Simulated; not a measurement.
Reactions of CH$_{5}$BGaNS, SMILES `[GaH2][NH]B1CS1`.

Isolated molecules relaxed with PBE0-D4/def2-TZVP; ΔE leaves out vibrations. CCSD(T)/CBS adds triple-zeta CCSD(T) − MP2 to the extrapolated MP2 energy (def2 sets, frozen cores). This one scheme is used for every species. Functionals use def2-TZVPP. For Ga outer-core shells are correlated without core-valence functions, which leaves a few kJ/mol of doubt a bond. Scalar relativity is left out up to krypton. One conformer a species, not always the lowest. Close contacts that the SMILES don't draw, and that count in the energies: Ga···O 2.21 Å in `OB[NH][GaH2]`.

```json
{"reaction": "`[GaH2][NH]B1CS1` + `N#C[SiH3]` → `N#C[SiH2][GaH2]` + `NB1CS1`", "CCSD/CBS(def2) (kJ/mol)": "40", "PBE0-D4 (kJ/mol)": "23", "CCSD(T)/CBS(def2) (kJ/mol)": "41"}
{"reaction": "`[GaH2][NH]B1CS1` + `CBO` → `CB1CS1` + `OB[NH][GaH2]`", "CCSD/CBS(def2) (kJ/mol)": "5", "PBE0-D4 (kJ/mol)": "6", "CCSD(T)/CBS(def2) (kJ/mol)": "4"}
{"reaction": "`[GaH2][NH]B1CS1` + `N#CO` → `N#C[O][GaH2]` + `NB1CS1`", "CCSD/CBS(def2) (kJ/mol)": "-47", "PBE0-D4 (kJ/mol)": "-51", "CCSD(T)/CBS(def2) (kJ/mol)": "-45"}
{"reaction": "`[GaH2][NH]B1CS1` + H₂S → `[SH][GaH2]` + `NB1CS1`", "CCSD/CBS(def2) (kJ/mol)": "-47", "PBE0-D4 (kJ/mol)": "-57", "CCSD(T)/CBS(def2) (kJ/mol)": "-46"}
{"reaction": "`[GaH2][NH]B1CS1` + `C=N` → `C=[N][GaH2]` + `NB1CS1`", "CCSD/CBS(def2) (kJ/mol)": "29", "PBE0-D4 (kJ/mol)": "21", "CCSD(T)/CBS(def2) (kJ/mol)": "29"}
{"reaction": "`[GaH2][NH]B1CS1` + H₂O → `[OH][GaH2]` + `NB1CS1`", "CCSD/CBS(def2) (kJ/mol)": "-10", "PBE0-D4 (kJ/mol)": "-15", "CCSD(T)/CBS(def2) (kJ/mol)": "-9"}
```

Largest T1 diagnostic: 0.017, for `C=[N][GaH2]`.

Wall times of runs on species here (3 to 10 atoms): PBE0-D4/def2-TZVPP single point (15 runs), 0.2 to 5.5 s each on 2 to 4 threads; PBE0-D4/def2-TZVP vibrational analysis (15 runs), 0.8 s to 2.8 min each on 2 to 4 threads, plus one NVIDIA H100 GPU for one of the runs. They ran on various AMD EPYC, Arm Neoverse and Intel Xeon processors (where recorded). Some hosts and some GPUs were shared, so the times are rough. The program was a development build.
